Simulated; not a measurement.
# Nudged elastic band run: CH₄F₃Si

Input:

```yaml
crystal:
  periodic: [false, false, false]
  atoms:
    - { symbol: Si, position_ang: [0.011524, 0.014733, -0.519835] }
    - { symbol: H, position_ang: [0.024476, 0.031867, 0.973762] }
    - { symbol: H, position_ang: [1.414398, 0.009202, -1.026404] }
    - { symbol: H, position_ang: [-0.697691, 1.227075, -1.021806] }
    - { symbol: H, position_ang: [-0.696074, -1.210551, -0.991848] }
    - { symbol: C, position_ang: [-0.03, -0.039347, 3.863432] }
    - { symbol: F, position_ang: [-0.685121, -1.064039, 4.373941] }
    - { symbol: F, position_ang: [1.245073, -0.073465, 4.198367] }
    - { symbol: F, position_ang: [-0.585184, 1.104426, 4.21379] }
magnetization:
  spin_polarized: true
  initial_magnetization: 1
basis:
  gaussian: { orbitals: def2-SVP }
hamiltonian:
  xc: r2scan
neb:
  order_check: false
  images: 6
  f_tol: 0.05
  max_iterations: 60
  climbing: false
  final_atoms:
    - { symbol: Si, position_ang: [0.00149343, 0.00136749, -0.74940145] }
    - { symbol: H, position_ang: [-0.00075689, -0.00076259, 2.50235119] }
    - { symbol: H, position_ang: [1.43110199, 0.00211241, -1.17223857] }
    - { symbol: H, position_ang: [-0.71340772, 1.23933365, -1.17236592] }
    - { symbol: H, position_ang: [-0.71262184, -1.23647076, -1.17408842] }
    - { symbol: C, position_ang: [-0.0010168, -0.00125677, 3.60722408] }
    - { symbol: F, position_ang: [-0.67773563, -1.0542732, 4.07332476] }
    - { symbol: F, position_ang: [1.24892026, -0.06102896, 4.07424579] }
    - { symbol: F, position_ang: [-0.5745758, 1.11087973, 4.07434754] }
  initial_path:
    images:
      - { positions_ang: [[0.011524, 0.014733, -0.519835], [0.024476, 0.031867, 0.973762], [1.414398, 0.009202, -1.026404], [-0.697691, 1.227075, -1.021806], [-0.696074, -1.210551, -0.991848], [-0.03, -0.039347, 3.863432], [-0.685121, -1.064039, 4.373941], [1.245073, -0.073465, 4.198367], [-0.585184, 1.104426, 4.21379]] }
      - { positions_ang: [[0.00818627, 0.01046797, -0.37131074], [0.01748715, 0.02276742, 1.18411569], [1.40359649, 0.00649754, -0.87209984], [-0.69489357, 1.21681043, -0.86879826], [-0.69374272, -1.205151, -0.84731486], [-0.0213835, -0.02804952, 3.65102282], [-0.68285893, -1.06138396, 4.1425864], [1.24719566, -0.06932018, 4.01708514], [-0.58218586, 1.10726229, 4.02811264]] }
      - { positions_ang: [[0.00484854, 0.00620294, -0.22278647], [0.0104983, 0.01366785, 1.39446937], [1.39279499, 0.00379309, -0.71779567], [-0.69209614, 1.20654586, -0.71579053], [-0.69141144, -1.19975099, -0.70278171], [-0.012767, -0.01675204, 3.43861365], [-0.68059685, -1.05872891, 3.9112318], [1.24931833, -0.06517536, 3.83580329], [-0.57918773, 1.11009858, 3.84243528]] }
      - { positions_ang: [[0.00151081, 0.00193791, -0.07426221], [0.00350945, 0.00456827, 1.60482306], [1.38199348, 0.00108863, -0.56349151], [-0.68929871, 1.19628128, -0.56278279], [-0.68908016, -1.19435099, -0.55824857], [-0.0041505, -0.00545456, 3.22620447], [-0.67833478, -1.05607387, 3.67987721], [1.25144099, -0.06103054, 3.65452143], [-0.57618959, 1.11293487, 3.65675792]] }
      - { positions_ang: [[7.787e-05, 2.855e-05, -0.10705742], [-9.524e-05, -9.31e-05, 1.82319294], [1.38437977, 7.583e-05, -0.58432502], [-0.69154396, 1.19803252, -0.58429136], [-0.69144414, -1.19805381, -0.58428292], [-1.005e-05, -1.31e-05, 3.18960334], [-0.67727972, -1.05467875, 3.63693203], [1.2519906, -0.05925397, 3.63678983], [-0.57467413, 1.11385683, 3.63683756]] }
      - { positions_ang: [[0.00054973, 0.00047486, -0.32117209], [-0.00031579, -0.00031627, 2.04957902], [1.39995384, 0.00075469, -0.7802962], [-0.69883188, 1.21179956, -0.78031621], [-0.69850337, -1.21085946, -0.78088475], [-0.00034563, -0.00042765, 3.32881025], [-0.67743169, -1.05454357, 3.78239627], [1.25096715, -0.05984563, 3.78260848], [-0.57464135, 1.11286446, 3.78267422]] }
      - { positions_ang: [[0.00102158, 0.00092118, -0.53528677], [-0.00053634, -0.00053943, 2.27596511], [1.41552791, 0.00143355, -0.97626738], [-0.7061198, 1.2255666, -0.97634107], [-0.7055626, -1.22366511, -0.97748659], [-0.00068122, -0.00084221, 3.46801717], [-0.67758366, -1.05440838, 3.92786052], [1.24994371, -0.06043729, 3.92842713], [-0.57460857, 1.1118721, 3.92851088]] }
      - { positions_ang: [[0.00149343, 0.00136749, -0.74940145], [-0.00075689, -0.00076259, 2.50235119], [1.43110199, 0.00211241, -1.17223857], [-0.71340772, 1.23933365, -1.17236592], [-0.71262184, -1.23647076, -1.17408842], [-0.0010168, -0.00125677, 3.60722408], [-0.67773563, -1.0542732, 4.07332476], [1.24892026, -0.06102896, 4.07424579], [-0.5745758, 1.11087973, 4.07434754]] }
```

Run as:

```bash
$ dft run input.yaml --threads 4 --pin off --max-ram 5120MiB --backend cpu --events-out ev --progress --plain --runs-dir out
```

Output, in part (warnings, iteration lines, the closing report on the highest movable image, with atoms numbered from 0):

```
NEB end point (image 0): max|allowed force component| = 5.529e-3 eV/Å (the criterion of neb.relax_end_points is 1.000e-2)
NEB end point (image 7): max|allowed force component| = 2.630e-2 eV/Å (the criterion of neb.relax_end_points is 1.000e-2)
NEB iter   1: max|band force component| = 2.962e0 eV/Å  barrier→ = 0.1902 eV  barrier← = 0.8519 eV  Δτ_max = 0.1978 Å  (241 SCF iters)
NEB iter   2: max|band force component| = 1.774e0 eV/Å  barrier→ = 0.1643 eV  barrier← = 0.8260 eV  Δτ_max = 0.1585 Å  (208 SCF iters)
NEB iter   3: max|band force component| = 1.825e0 eV/Å  barrier→ = 0.1513 eV  barrier← = 0.8129 eV  Δτ_max = 0.0801 Å  (207 SCF iters)
NEB iter   4: max|band force component| = 6.907e-1 eV/Å  barrier→ = 0.1551 eV  barrier← = 0.8168 eV  Δτ_max = 0.0427 Å  (193 SCF iters)
NEB iter   5: max|band force component| = 1.262e-1 eV/Å  barrier→ = 0.1306 eV  barrier← = 0.7923 eV  Δτ_max = 0.0381 Å  (194 SCF iters)
NEB iter   6: max|band force component| = 8.955e-2 eV/Å  barrier→ = 0.1302 eV  barrier← = 0.7918 eV  Δτ_max = 0.0514 Å  (204 SCF iters)
NEB iter   7: max|band force component| = 6.198e-2 eV/Å  barrier→ = 0.1289 eV  barrier← = 0.7905 eV  Δτ_max = 0.0995 Å  (198 SCF iters)
NEB iter   8: max|band force component| = 9.911e-2 eV/Å  barrier→ = 0.1268 eV  barrier← = 0.7884 eV  Δτ_max = 0.0501 Å  (194 SCF iters)
NEB iter   9: max|band force component| = 1.192e-1 eV/Å  barrier→ = 0.1255 eV  barrier← = 0.7872 eV  Δτ_max = 0.0251 Å  (196 SCF iters)
NEB iter  10: max|band force component| = 8.123e-2 eV/Å  barrier→ = 0.1241 eV  barrier← = 0.7857 eV  Δτ_max = 0.0250 Å  (203 SCF iters)
NEB iter  11: max|band force component| = 4.151e-2 eV/Å  barrier→ = 0.1226 eV  barrier← = 0.7842 eV  Δτ_max = 0.0000 Å  (382 SCF iters)
Total energy: -17113.47742839 eV, -628.9086955617 hartree
Atom 0 at     0.006458     0.006544    -0.080007 Å, force     0.004029    -0.008378    -0.021161 eV/Å
Atom 1 at     0.071525     0.050215     1.452862 Å, force    -0.015602    -0.003714    -0.078959 eV/Å
Atom 2 at     1.389018     0.172438    -0.612354 Å, force    -0.003865     0.015647    -0.065597 eV/Å
Atom 3 at    -0.881690     1.109923    -0.547187 Å, force     0.015850     0.000882    -0.047745 eV/Å
Atom 4 at    -0.551848    -1.314319    -0.488591 Å, force    -0.001333    -0.005123    -0.040686 eV/Å
Atom 5 at     0.008038     0.004491     3.279678 Å, force     0.014230     0.018217     0.068677 eV/Å
Atom 6 at    -0.857953    -0.938795     3.608270 Å, force    -0.000557    -0.003226     0.061294 eV/Å
Atom 7 at     1.213876    -0.277884     3.741236 Å, force     0.002544    -0.020128     0.063577 eV/Å
Atom 8 at    -0.396024     1.187287     3.709492 Å, force    -0.015297     0.005822     0.060601 eV/Å
Dipole moment:     0.003797     0.003842    -0.130483 e Å
```

It converged. No image climbed, so the highest image needn't sit at the top of the path.

Final band (atoms are numbered from 1 in the order of the input):

| image | path coordinate (Å) | energy (eV) | Si1–H2 (Å) | H2–C6 (Å) |
| --- | --- | --- | --- | --- |
| 0 | 0.00 | 0.000 | 1.49 | 2.89 |
| 1 | 0.56 | 0.008 | 1.49 | 2.57 |
| 2 | 1.13 | 0.044 | 1.50 | 2.21 |
| 3 | 1.69 | 0.123 | 1.53 | 1.83 |
| 4 | 2.26 | -0.439 | 2.16 | 1.18 |
| 5 | 2.82 | -0.605 | 2.58 | 1.11 |
| 6 | 3.38 | -0.651 | 2.92 | 1.11 |
| 7 | 3.95 | -0.662 | 3.25 | 1.10 |

The run took 3.3 min on 4 threads of Arm Neoverse V1, with other jobs on the host, peak memory 0.23 GiB.
